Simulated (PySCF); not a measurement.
The same groups moved round the core (azulene boryl). Gas-phase values, no solvent. One relaxed conformer stands for each flexible species; it need not be the lowest. Strings in code marks are SMILES.

The T1 excitation (TDA) from two functionals at the same geometries (PBE0-D3(BJ)/def2-SVP), both in PySCF: PBE-D3(BJ)/def2-TZVP and PBE0-D3(BJ)/def2-TZVP. Excitations are Tamm–Dancoff values on a coarser integration grid. The basis has no diffuse functions, so Rydberg states are missing or too high.

| species | PBE-D3(BJ)/def2-TZVP (eV) | PBE0-D3(BJ)/def2-TZVP (eV) |
|---|---|---|
| `c1c2cc(B)cc-2cccc1` | 1.48 | 1.58 |
| `Bc1ccc2cccc-2cc1` | 1.36 | 1.47 |
| `Bc1ccc2cccccc1-2` | 2.12 | 2.22 |
| `Bc1cccc2cccc-2c1` | 1.90 | 1.98 |
| `c1cc(B)c2-c(ccc2)cc1` | 1.33 | 1.45 |

Over these rows, drawn at random from the members with no instability flagged (it was tested for open shells, ions and some series alone), PBE minus PBE0-D3(BJ): mean -0.10 eV, from -0.12 eV to -0.08 eV.
